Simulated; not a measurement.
Harmonic frequencies (cm⁻¹) at PBE0-D4/def2-TZVP from the program: 92, 329, 391, 438, 440, 816, 838, 944, 1225, 1946, 2526, 2652.

**Question.** Which molecule is it?
A. `B[S][ZnH]`
B. `[OH][GaH][SiH2]F`
C. `BB1OC1F`
D. `OPS`

**Answer.** A.

Wall times of runs on species here: PBE0-D4/def2-TZVP vibrational analysis (4 runs), 42 s to 1.8 min each. They ran on 2 to 4 threads of various AMD EPYC and Arm Neoverse processors (where recorded). Some shared hosts; development build.
